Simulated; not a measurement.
Two isomers of C2H7NSi: A = `CC1N[SiH2]1`, B = `C[SiH2]C=N`.

Program: an electronic-structure code. Geometries: PBE0-D4/def2-TZVP. ΔE: electronic, gas phase. CCSD(T)/CBS is the MP2 limit (def2-TZVPP, def2-QZVPP) plus CCSD(T) − MP2 in def2-TZVPP, frozen cores. Functionals use def2-TZVPP. One conformer a species, not always the lowest.

A:

```xyz
11

C     0.303   -1.313    0.705
C     0.305    0.149    0.354
N     0.568    0.463   -1.084
Si   -0.980    1.053   -0.596
H    -0.287   -1.887   -0.012
H     1.320   -1.718    0.696
H    -0.118   -1.472    1.701
H     0.858    0.768    1.065
H     1.368    1.048   -1.275
H    -1.181    2.497   -0.328
H    -2.155    0.412   -1.225
```

B:

Z-matrix (Å, degrees):
```
C
Si 1 1.869
H 1 1.092 2 110.7
H 1 1.092 2 110.9 3 120.2
H 1 1.093 2 110.8 3 -119.7
C 2 1.892 1 111.1 3 179.8
H 2 1.490 1 109.9 3 59.1
H 2 1.490 1 111.5 3 -62.1
N 6 1.271 2 126.2 1 119.8
H 6 1.099 2 118.5 1 -59.6
H 9 1.024 6 110.9 2 0.7
```

**Question.** Which is lower in electronic energy at CCSD(T)/CBS, and by how much? (Best estimate.)

**Answer.** The calculation gave: B, by 40.4 kJ/mol.

**Question.** Give E(B) − E(A) in kJ/mol with HF/def2-TZVPP, ωB97M-V, PBE-D4, MP2/def2-TZVPP, B2PLYP, BLYP-D4, r2SCAN-D4. (Estimate.)

**Answer.** Computed: HF/def2-TZVPP -65.0, ωB97M-V -38.0, PBE-D4 -32.6, MP2/def2-TZVPP -31.3, B2PLYP -44.7, BLYP-D4 -52.6, r2SCAN-D4 -33.3. None reverses the order clearly.

**Question.** Does the order hold for the free energy at 298.15 K (harmonic terms from PBE0-D4)? (Estimate.)

**Answer.** The calculation gave: Yes: G(B) − G(A) = -50.7 kJ/mol, for one conformer each.

Largest T1 diagnostic: 0.012.

Leaving LDA and LC-ωPBE aside and taking each functional with its dispersion term where it has one, the values, not all of them listed here, spread over 25.4 kJ/mol, from BLYP-D4 to PBE-QIDH. LDA lies +28.0 kJ/mol from PBE without D4. From BLYP to BHLYP (50 % exact exchange), in def2-TZVPP and without D4, E(B) − E(A) moves by +8.8 kJ/mol.

Wall-clock times of runs on species here (11 atoms): BLYP-D4/def2-TZVPP single point (2 runs), 2.7 to 3.1 s each; PBE-D4/def2-TZVPP single point (2 runs), 3.3 to 3.9 s each; r2SCAN-D4/def2-TZVPP single point (2 runs), 6.5 to 7.5 s each; wB97M-V/def2-TZVPP single point (2 runs), 16 to 17 s each; MP2/def2-QZVPP single point (2 runs), 32 to 41 s each; CCSD(T)/def2-TZVPP single point (2 runs), 7.7 to 8 min each. They ran on 2 threads of Arm Neoverse V1. The hosts were shared, and the program was a development build.
